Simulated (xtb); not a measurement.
C₃H₁₂AlN, charge +1, doublet, geometry from GFN2-xTB (such geometries of metal compounds can be far from the true shape) (a state made from the parent by changing its charge; the spin is typed, not shown lowest); GFN2-xTB (xtb).

The xtb input:
```
$ xtb mol.xyz --gfn 2 --chrg 1 --uhf 1 --opt --json

# file mol.xyz
17

Al     0.71248007     1.09016912     0.91644691
H      2.25969373     0.82567923     0.69263644
H      0.18420506     2.47416830     0.33101373
H      0.20126794     0.75331462     2.37901565
C      0.26072494     0.00591586    -1.57664093
N     -0.16411570    -0.30628281    -0.21346564
C     -1.59599639    -0.05935777    -0.05550945
C      0.19271918    -1.67193856     0.16349166
H     -0.30176675    -0.56899093    -2.31660251
H      1.32460460    -0.21096976    -1.69326515
H      0.10069949     1.07303420    -1.77269646
H     -1.90952416    -0.32466659     0.95631666
H     -2.18661000    -0.63525319    -0.77243197
H     -1.80159568     1.00615841    -0.21422831
H     -0.30454576    -2.40619877    -0.47498717
H      1.27265874    -1.80702686     0.07768064
H     -0.09720463    -1.85518484     1.19995045
```

The log (banner, timings and long lists left out):

```
   ID    Z sym.   atoms
    1   13 Al     1
    2    1 H      2-4, 9-17
    3    6 C      5, 7, 8
    4    7 N      6

           -------------------------------------------------
          |                Calculation Setup                |
           -------------------------------------------------

           -------------------------------------------------
          |                 G F N 2 - x T B                 |
           -------------------------------------------------

          ...................................................
          :                      SETUP                      :
          :.................................................:
          :  # basis functions                  38          :
          :  # atomic orbitals                  37          :
          :  # shells                           23          :
          :  # electrons                        31          :
          :  max. iterations                   250          :
          :  Hamiltonian                  GFN2-xTB          :
          :  restarted?                      false          :
          :  GBSA solvation                  false          :
          :  PC potential                    false          :
          :  electronic temp.          300.0000000     K    :
          :  accuracy                    1.0000000          :
          :  -> integral cutoff          0.2500000E+02      :
          :  -> integral neglect         0.1000000E-07      :
          :  -> SCF convergence          0.1000000E-05 Eh   :
          :  -> wf. convergence          0.1000000E-03 e    :
          :  Broyden damping             0.4000000          :
          :  net charge                          1          :
          :  unpaired electrons                  1          :
          ...................................................

 iter      E             dE          RMSdq      gap      omega  full diag
   1    -16.0209632 -0.160210E+02  0.752E+00    5.28       0.0  T
   2    -16.2188594 -0.197896E+00  0.606E+00    5.84       1.0  T
   3    -16.2711364 -0.522770E-01  0.243E+00    6.06       1.0  T
   4    -16.2539508  0.171856E-01  0.373E+00    5.78       1.0  T
   5    -16.2354173  0.185335E-01  0.307E+00    5.85       1.0  T
   6    -16.2767135 -0.412963E-01  0.654E-01    6.08       1.0  T
   7    -16.2786437 -0.193014E-02  0.458E-01    6.12       1.0  T
   8    -16.2785395  0.104201E-03  0.459E-01    6.11       1.0  T
[...]
         :: total energy             -16.081988726903 Eh    ::
 * total energy  :   -16.0819887 Eh     change        0.4423129E-11 Eh
   *** GEOMETRY OPTIMIZATION CONVERGED AFTER 1 ITERATIONS ***
         :: total energy             -16.081988726900 Eh    ::
[...]

Wiberg/Mayer (AO) data.
largest (>0.10) Wiberg bond orders for each atom

 ---------------------------------------------------------------------------
     #   Z sym  total        # sym  WBO       # sym  WBO       # sym  WBO
 ---------------------------------------------------------------------------
     1  13 Al   2.959 --     3 H    0.699     4 H    0.690     2 H    0.690
                             6 N    0.547
     2   1 H    0.739 --     1 Al   0.690
     3   1 H    0.796 --     1 Al   0.699
     4   1 H    0.739 --     1 Al   0.690
     5   6 C    3.946 --     6 N    0.983     9 H    0.958    10 H    0.958
                            11 H    0.937
     6   7 N    3.565 --     5 C    0.983     7 C    0.983     8 C    0.980
                             1 Al   0.547
     7   6 C    3.946 --     6 N    0.983    13 H    0.958    12 H    0.958
                            14 H    0.937
     8   6 C    3.943 --     6 N    0.980    15 H    0.962    16 H    0.960
                            17 H    0.960
     9   1 H    0.984 --     5 C    0.958
    10   1 H    0.990 --     5 C    0.958
    11   1 H    0.988 --     5 C    0.937
    12   1 H    0.990 --     7 C    0.958
    13   1 H    0.984 --     7 C    0.958
    14   1 H    0.988 --     7 C    0.937
    15   1 H    0.985 --     8 C    0.962
    16   1 H    0.990 --     8 C    0.960
    17   1 H    0.990 --     8 C    0.960
 ---------------------------------------------------------------------------

Topologies differ in total number of bonds
Writing topology from bond orders to xtbtopo.mol

molecular dipole:
                 x           y           z       tot (Debye)
 q only:       -0.025       0.042      -0.029
   full:       -0.036       0.044      -0.042       0.181
molecular quadrupole (traceless):
                xx          xy          yy          xz          yz          zz
 q only:       -0.513       1.133       0.592       0.823       1.457      -0.080
  q+dip:       -0.601       1.640       0.500       1.383       2.095       0.102
   full:       -1.055       2.666       1.043       2.060       3.413       0.012

optimized geometry written to: xtbopt.xyz

           -------------------------------------------------
          | TOTAL ENERGY              -16.081988726900 Eh   |
          | GRADIENT NORM               0.000027534908 Eh/α |
          | HOMO-LUMO GAP               6.113594113367 eV   |
           -------------------------------------------------

normal termination of xtb
```
